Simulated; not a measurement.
Problem. Spin polarisation of the 5d2 shell in neutral hafnium. Start: [Xe] 4f14 5d(up 1, down 1) 6s2; electrons of 5d are moved from spin down to spin up, other shells keep equal spins. Method: non-relativistic Kohn-Sham, SCAN, spin-polarised, spherical densities, point nucleus; meta-GGA in the generalised Kohn-Sham scheme; computed with a radial shooting solver on a logarithmic mesh with Libxc functionals. Estimate the energy gained and the exchange splitting at a moment of 1.5 Bohr magnetons.

Solution. At moment 1.5 the spin-polarisation energy is -0.489 eV and the 5d exchange splitting 1.242 eV, that is 0.828 eV per Bohr magneton; E = -I m^2/4 would give I = 0.869 eV.

Cost: of two timed runs behind this, the shorter needed 0.33 s of wall time and the longer 1.1 s, on one thread (processor not recorded).
